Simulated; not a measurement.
Reaction (ligand exchange at a Ga–C bond): `[CH3][GaH][C](=N)F` + NH₃ → `[CH3][GaH][NH2]` + `N=CF`

Gas-phase electronic energies from the program, PBE0-D4/def2-TZVP geometries. CCSD(T)/CBS adds triple-zeta CCSD(T) − MP2 to the extrapolated MP2 energy (def2 sets, frozen cores). This one scheme is used for every species. DFT in def2-TZVPP. For Ga outer-core shells are correlated without core-valence functions, which leaves a few kJ/mol of doubt a bond. Scalar relativity is left out up to krypton. One conformer a species, not always the lowest.

`[CH3][GaH][C](=N)F`:

```xyz
10

C     0.210   -0.008   -1.815
Ga   -0.061    0.936   -0.126
C    -0.297   -0.200    1.501
N     0.509   -1.117    1.768
F    -1.331    0.093    2.346
H    -0.760   -0.321   -2.213
H     0.799   -0.911   -1.642
H     0.699    0.612   -2.566
H    -0.080    2.488    0.084
H     0.312   -1.573    2.662
```

NH₃:

Cartesian coordinates in Å:
```
N 0.072 -0.217 0.164
H -0.855 0.128 0.382
H 0.711 0.561 0.270
H 0.072 -0.472 -0.816
```

`[CH3][GaH][NH2]`:

Z-matrix (Å, degrees):
```
C
Ga 1 1.962
H 1 1.093 2 110.5
H 1 1.093 2 110.4 3 118.4
H 1 1.091 2 111.7 3 -120.8
N 2 1.819 1 118.1 3 121.0
H 2 1.566 1 126.4 3 -59.0
H 6 1.006 2 124.0 1 -180.0
H 6 1.006 2 124.3 1 -0.0
```

`N=CF`:

Z-matrix (Å, degrees):
```
C
N 1 1.242
F 1 1.328 2 120.0
H 1 1.092 2 129.8 3 -180.0
H 2 1.016 1 110.6 3 -180.0
```

```csv
species,revPBE-D4 energy (Eh)
`[CH3][GaH][C](=N)F`,-2158.55638
NH₃,-56.56949
`[CH3][GaH][NH2]`,-2021.22548
`N=CF`,-193.91658
```

Task: Work out ΔE.

Result: ΔE = (-2021.22548) + (-193.91658) − (-2158.55638) − (-56.56949) = -0.01619 Eh = -0.44 eV. CCSD(T)/CBS gives -0.55 eV.

Task: What do rigid-rotor, harmonic-oscillator terms from PBE0-D4/def2-TZVP frequencies (298.15 K, 1 bar) make of the CCSD(T)/CBS value? (Best estimate.)

Result: the program gave: ΔZPE = +0.05 eV, ΔH = -0.54 eV, ΔS = 0 J/(mol·K), ΔG = -0.54 eV. Modes under 50 cm⁻¹ make the entropy rough.

Largest T1 diagnostic among the species: 0.014.

From BLYP to BHLYP (50 % exact exchange), in def2-TZVPP and without D4, ΔE moves by −0.08 eV. In def2-TZVPP, CCSD(T) changes the Hartree–Fock value by +0.08 eV (the triples alone add +0.02 eV) and MP2 changes it by +0.05 eV.

Wall-clock times of runs on species here (4 to 10 atoms): revPBE-D4/def2-TZVPP single point (4 runs), 0.56 to 3.3 s each on 2 threads; PBE0-D4/def2-TZVPP single point (4 runs), 0.46 to 4.6 s each on 2 threads; CCSD(T)/def2-TZVPP single point (4 runs), 1.6 to 85 s each on 2 threads, plus one NVIDIA H100 GPU for one of the runs; PBE0-D4/def2-TZVP vibrational analysis (4 runs), 7.5 s to 2.1 min each on 2 threads, plus one NVIDIA H100 GPU for one of the runs. They ran on AMD EPYC 7R13 or Arm Neoverse V2 (where recorded). Some hosts and some GPUs were shared, and the program was a development build.
